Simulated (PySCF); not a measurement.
**Electron correlation in F²⁺ (fluorine, charge +2)**

[He] 2s1 2p3 3d1, high-spin 6D determinant (an excited configuration). Calculation: PySCF 2.14, in aug-cc-pCVTZ-DK (7s6p4d2f, 59 functions); scalar relativity by spin-free X2C-1e. Frozen: nothing; 7 electrons correlated.

```
  level  correlation energy (mhartree)
   CCSD                         -95.74
    (T)                          -0.23
CCSD(T)                         -95.97
```

Diagnostics: T1 = 0.0011, D1 = 0.0033, largest double amplitude 0.012.

Task: Is a single reference adequate?

Result: Yes: T1 lies below 0.03 and no double amplitude reaches 0.07.
